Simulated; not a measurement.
Species: the holmium ion Ho+. Configuration: [Kr] 4d10 4f11 5s1.75 5p6 6s1 7s0.25 (fractional occupations, a model configuration).

Method: Dirac Kohn-Sham, SOGGA, spin-unpolarised, spherical densities, point nucleus; open shells fill j = l - 1/2 first; computed with a radial shooting solver on a logarithmic mesh with Libxc functionals.

Energy parts (hartree):
part                       energy
total                 -12623.1498
kinetic                13891.1362
electron-nucleus      -31166.5187
Hartree                 4919.1281
exchange-correlation    -266.8953

Orbitals (lengths in bohr, moments of r in powers of bohr):
| orbital | occ. | eigenvalue (hartree) | <r> | <r^2> |
|---|---|---|---|---|
| 1s1/2 | 2 | -2036.770 | 0.02074 | 0.0005884 |
| 2s1/2 | 2 | -340.7617 | 0.08755 | 0.009113 |
| 2p1/2 | 2 | -324.3563 | 0.07291 | 0.006584 |
| 2p3/2 | 4 | -292.8812 | 0.08008 | 0.007806 |
| 3s1/2 | 2 | -76.33693 | 0.2295 | 0.06032 |
| 3p1/2 | 2 | -69.16034 | 0.2192 | 0.05591 |
| 3p3/2 | 4 | -62.58689 | 0.2327 | 0.06281 |
| 3d3/2 | 4 | -50.28015 | 0.2054 | 0.04962 |
| 3d5/2 | 6 | -48.84353 | 0.2096 | 0.05154 |
| 4s1/2 | 2 | -15.32611 | 0.5190 | 0.3043 |
| 4p1/2 | 2 | -12.47808 | 0.5287 | 0.3185 |
| 4p3/2 | 4 | -11.00262 | 0.5599 | 0.3569 |
| 4d3/2 | 4 | -6.31460 | 0.5905 | 0.4052 |
| 4d5/2 | 6 | -6.04705 | 0.6016 | 0.4205 |
| 4f5/2 | 6 | -0.45731 | 0.8316 | 0.9399 |
| 4f7/2 | 5 | -0.42125 | 0.8503 | 0.9905 |
| 5s1/2 | 1.75 | -2.17324 | 1.274 | 1.828 |
| 5p1/2 | 2 | -1.40285 | 1.435 | 2.341 |
| 5p3/2 | 4 | -1.21512 | 1.540 | 2.700 |
| 6s1/2 | 1 | -0.35964 | 3.557 | 14.26 |
| 7s1/2 | 0.25 | -0.12581 | 8.289 | 76.34 |

The highest occupied level is 7s1/2 at -3.424 eV. Summed over all electrons, <r^2> = 70.49 bohr^2, which gives a Langevin (diamagnetic) susceptibility term of -55.8 x 10^-6 cm^3/mol.

Run time: the run behind this took 0.29 s of wall time on one thread (processor not recorded).
